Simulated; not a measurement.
The numbers below are computed, except where a source is named.
Md V, 97 electrons, occupied as [Xe] 4f14 5d10 5f11 6p6 6f2 (not the ground configuration). Level of theory: scalar-relativistic Kohn-Sham, OLYP, spin-polarised, spherical densities, finite nucleus; open shells are filled with parallel spins first (spin-orbit coupling, left out, can overturn this in heavy ions); Fermi nuclear charge, rms radius 5.89 fm (estimated from 0.836 A^(1/3) + 0.57 fm) (a radial shooting solver on a logarithmic mesh with Libxc functionals).

Local quantities along the radius. ELF = 1/(1 + alpha^2) is the electron localisation function; alpha = (tau - tau_W)/tau_unif compares the Pauli kinetic energy density with that of the uniform gas (summed over spins); s = |grad rho|/(2 (3 pi^2)^(1/3) rho^(4/3)) is the reduced gradient; 4 pi r^2 rho is in e/bohr. tau is taken from the large components.

r (bohr)    ELF    alpha       s  4 pi r^2 rho
0.001502  0.999  0.02608  0.8087         57.54
0.001763  0.999  0.02989  0.7690         67.75
0.002069  0.999  0.03483  0.7375         79.01
0.002409  0.998  0.04099  0.7148         90.48
0.002827  0.998  0.04968  0.6984         103.0
0.003317  0.996  0.06168  0.6894         115.6
0.003893  0.994  0.07872  0.6878         127.5
0.004532  0.990   0.1021  0.6929         137.3
0.005318  0.981   0.1387  0.7049         145.3
0.006241  0.963   0.1950  0.7227         150.0
0.007324  0.926   0.2836  0.7434         150.9
0.008526  0.853   0.4147  0.7603         148.2
0.01001   0.720   0.6237  0.7640         142.5
0.01174   0.546   0.9123  0.7354         135.8
0.01378   0.401    1.223  0.6561         131.1
0.01604   0.338    1.399  0.5353         131.4
0.01882   0.361    1.329  0.3991         139.2
0.02209   0.467    1.068  0.3075         154.9
0.02592   0.609   0.8018  0.2829         175.5
0.03018   0.710   0.6388  0.3094         193.7
0.03541   0.749   0.5797  0.3671         204.0
0.04156   0.707   0.6443  0.4334         200.2
0.04877   0.573   0.8636  0.4751         184.6
0.05678   0.415    1.188  0.4442         168.2
0.06663   0.350    1.362  0.3217         162.2
0.07819   0.442    1.124  0.2119         173.5
0.09176   0.609   0.8015  0.2103         192.8
0.1068    0.697   0.6599  0.2853         200.2
0.1254    0.653   0.7290  0.3888         183.7
0.1471    0.462    1.078  0.4367         151.9
0.1726    0.323    1.448  0.3201         130.8
0.201     0.413    1.191  0.1727         134.3
0.2358    0.625   0.7746  0.1830         148.5
0.2768    0.714   0.6330  0.3047         145.2
0.3248    0.639   0.7519  0.4596         115.0
0.3781    0.418    1.180  0.5486         79.49
0.4437    0.285    1.585  0.4085         57.64
0.5207    0.447    1.112  0.2359         53.93
0.611     0.640   0.7498  0.2750         53.78
0.7113    0.640   0.7500  0.3880         47.35
0.8347    0.522   0.9565  0.4951         35.75
0.9796    0.406    1.209  0.5468         25.12
1.15      0.384    1.266  0.5707         17.73
1.338     0.423    1.169  0.6552         12.57
1.57      0.420    1.175  0.8660         7.941
1.843     0.274    1.629   1.196         4.280
2.163     0.089    3.193   1.450         2.085
2.518     0.043    4.744   1.206         1.202
2.955     0.052    4.280  0.8550        0.9107
3.467     0.060    3.951   1.044        0.7359
4.069     0.046    4.568   1.669        0.4824
4.737     0.024    6.438   2.601        0.2457
5.559     0.008    11.13   4.242       0.09201
6.523     0.002    23.73   7.763       0.02517
7.655     0.000    67.38   16.60      0.004483
8.912     0.000    251.7   39.60     0.0005332

On this mesh the ELF has minima near r = 0.016, 0.067, 0.17, 0.44 bohr, which separate the shells, and maxima near 0.035 (0.75), 0.11 (0.70), 0.28 (0.71), 0.61 (0.64), 1.3 (0.42).

The calculation behind this took 0.49 s (wall time) on one thread (processor not recorded).
